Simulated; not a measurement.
Consider the redistribution: `[CH3][Mo](=[O])(=[O])[OH]` + `CB(O)[SiH3]` → `[O]=[Mo](=[O])([OH])[OH]` + `CB(C)[SiH3]`.

Isolated molecules relaxed with PBE0-D4/def2-TZVP; ΔE leaves out vibrations. CCSD(T)/CBS is the MP2 limit (def2-TZVPP, def2-QZVPP) plus CCSD(T) − MP2 in def2-TZVPP, frozen cores. Functionals use def2-TZVPP. B3LYP here is the variant with VWN-RPA as its local correlation; programs differ in this. Elements past krypton have def2 core potentials. For Mo outer-core shells are correlated without core-valence functions, which leaves a few kJ/mol of doubt a bond. Each species was taken in one conformer, which may not be the lowest.

```tsv
level	ΔE (kJ/mol)
B97M-V	26.7
B3LYP	35.2
```

(1) What does CCSD(T)/CBS give? (Best estimate.)

Largest T1 diagnostic among the species: 0.025, so the coupled-cluster value is less sure than usual.

Results:

(1) The calculation gave: +42.1 kJ/mol. The listed levels differ from it by -15.4, -6.9 kJ/mol.

From BLYP to BHLYP (50 % exact exchange), in def2-TZVPP and without D4, ΔE moves by +5.5 kJ/mol. At CCSD(T), def2-SVP lies +9.9 kJ/mol from the extrapolated value and def2-TZVPP +1.5 kJ/mol. Leaving LDA and LC-ωPBE aside and taking each functional with its dispersion term where it has one, the values, not all of them listed here, spread over 11.2 kJ/mol, from B97M-V to BHLYP-D4.

CCSD(T)/CBS has its own doubt, a few kJ/mol and more with outer-core shells, so smaller differences from it don't rank the levels.

Wall-clock times of runs on species here (7 to 13 atoms): PBE0-D4/def2-TZVPP single point (4 runs), 2.2 to 3.8 s each; CCSD(T)/def2-SVP single point (4 runs), 2.7 to 8 s each; MP2/def2-QZVPP single point (4 runs), 13 to 36 s each; CCSD(T)/def2-TZVPP single point (4 runs), 86 s to 4.9 min each. They ran on 2 to 4 threads of various Arm Neoverse and Intel Xeon processors. The hosts were shared with other jobs. The program was a development build.
